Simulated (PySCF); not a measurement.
Computed shifts of a molecule C2H4BNO2, PBE/pcSseg-1 run with PySCF, GIAO, gas phase, atoms alike by connectivity averaged where their shifts nearly agree, in ppm (number of nuclei): ¹H: 4.78 (1), 4.31 (3). ¹⁵N: 82.2 (1). ¹³C: 123.8 (1), 63.3 (1). References: ¹¹B against BF3 (σ = 83.9 ppm); ¹H against TMS (σ = 31.49 ppm); ¹⁵N against NH3 (σ = 267.0 ppm); ¹³C against TMS (σ = 182.0 ppm); ¹⁷O against H2O (σ = 334.3 ppm), references at their B3LYP-D3(BJ)/def2-TZVP geometries, non-relativistic. Coordinates come from a B3LYP-D3(BJ)/def2-SVP optimisation. One conformer was computed; it need not be the lowest.

Question: Pick the molecule that these values belong to.
A) OB1COC=N1
B) NB1OC=CO1
C) CB(O)OC#N
D) COBN=C=O

Answer: D, COBN=C=O
